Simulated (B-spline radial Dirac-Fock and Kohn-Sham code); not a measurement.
Calculated with a B-spline atomic structure program, using ΔSCF Dirac-Fock with Breit, self-energy and vacuum polarisation, finite nucleus, configuration average. Free atoms and ions in their tabulated ground configurations, energies from the vacuum level.

Question: Order these levels by binding energy, lowest first.
A. At⁵⁺ 4p1/2
B. Rh⁺ 3s
C. Cr²⁺ 2p3/2
D. Pb⁺ 4d5/2
E. K⁷⁺ 2s
F. Te⁴⁺ 3d5/2

Answer: D (432.1 eV), E (529.6 eV), C (607.5 eV), F (628.0 eV), B (647.6 eV), A (971.1 eV).

Question: Order these levels by binding energy, lowest first.
A. At⁴⁺ 4d5/2
B. Ru⁷⁺ 3d3/2
C. Bh⁶⁺ 4f7/2
D. Rf³⁺ 5s
E. Re 4p3/2
F. Cf⁴⁺ 4d5/2

Answer: B (412.1 eV), E (461.6 eV), A (556.2 eV), D (581.9 eV), C (879.9 eV), F (992.3 eV).

Question: Order these levels by binding energy, lowest first.
A. Xe⁺ 5p
B. Lr²⁺ 5f7/2
C. Ti³⁺ 3d
D. Pb²⁺ 6s
E. Sb⁺ 5s
F. Bi²⁺ 6p

Answer: A (20.87 eV), F (23.09 eV), E (23.97 eV), D (29.78 eV), B (32.05 eV), C (42.21 eV).
